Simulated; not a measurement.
Geometry optimisation, DFT LDA, scalar-relativistic, plane waves, PAW.

input.yaml

```yaml
crystal:
  lattice:
    - [0.0, 5.43, 5.43]
    - [5.43, 0.0, 5.43]
    - [5.43, 5.43, 0.0]
  atoms:
    - { symbol: Si, position: [0.0, 0.0, 0.0] }
    - { symbol: Si, position: [0.125, 0.125, 0.125] }
    - { symbol: Si, position: [0.0, 0.0, 0.5] }
    - { symbol: Si, position: [0.125, 0.125, 0.625] }
    - { symbol: Si, position: [0.0, 0.5, 0.0] }
    - { symbol: Si, position: [0.125, 0.625, 0.125] }
    - { symbol: Si, position: [0.0, 0.5, 0.5] }
    - { symbol: Si, position: [0.125, 0.625, 0.625] }
    - { symbol: Si, position: [0.5, 0.0, 0.0] }
    - { symbol: Si, position: [0.625, 0.125, 0.125] }
    - { symbol: Si, position: [0.5, 0.0, 0.5] }
    - { symbol: Si, position: [0.625, 0.125, 0.625] }
    - { symbol: Si, position: [0.5, 0.5, 0.0] }
    - { symbol: Si, position: [0.625, 0.625, 0.125] }
    - { symbol: Si, position: [0.5, 0.5, 0.5] }
    - { symbol: Si, position: [0.625, 0.625, 0.625] }
    - { symbol: F, position: [0.7597834, 0.7544559, 0.7395151] }
total_charge: -1
basis:
  ecutwfc: 420.0
kpoints:
  mp_grid: { grid: [2, 2, 2] }
hamiltonian:
  xc: lda
  pseudopotentials: { kind: paw, paw: { folder: soft_1 } }
scf:
  occupations: { method: fermi_dirac, width: 0.05 }
  lower_state_search: "off"
relax:
  f_tol: 0.03
  max_steps: 60
  adjacent_minimum: "off"
output:
  write_density: true
  write_potential: true
  elf: true
  volumetric_format: npy
```

Launched with:

```bash
$ dft run input.yaml --threads 1 --pin off --max-ram 3072MiB --backend cpu --events-out ev --progress --plain --runs-dir out
```

Where does it end, and by what steps?

The forces met the threshold. Limits of this set-up: coarse k mesh, PAW files made for another functional, charged cell in a uniform background, uncorrected. After 3 steps the energy has fallen by 0.025 eV; F17 moved furthest, 0.08 Å.

```json
{"step": "0", "energy less start (eV)": "0.0000", "largest force component (eV/Å)": "0.218", "accepted": "yes"}
{"step": "1", "energy less start (eV)": "-0.0214", "largest force component (eV/Å)": "0.081", "accepted": "yes"}
{"step": "2", "energy less start (eV)": "-0.0239", "largest force component (eV/Å)": "0.035", "accepted": "yes"}
{"step": "3", "energy less start (eV)": "-0.0249", "largest force component (eV/Å)": "0.003", "accepted": "yes"}
```

```xyz
17
Lattice="0.0000 5.4300 5.4300 5.4300 0.0000 5.4300 5.4300 5.4300 0.0000" Properties=species:S:1:pos:R:3
Si -0.002 0.000 0.005
Si 1.368 1.370 1.375
Si 2.713 2.714 0.013
Si 4.058 4.060 1.375
Si 2.714 0.008 2.719
Si 4.058 1.370 4.065
Si 5.420 2.714 2.719
Si 6.788 4.070 4.075
Si 0.006 2.715 2.720
Si 1.367 4.060 4.066
Si 2.713 5.422 2.720
Si 4.070 6.788 4.077
Si 2.713 2.715 5.427
Si 4.071 4.073 6.791
Si 5.429 5.429 5.432
Si 6.785 6.787 6.791
F 8.142 8.146 8.152
```

The run took 25 s on 1 thread of Arm Neoverse V2 (shared host), peak memory 0.48 GiB.
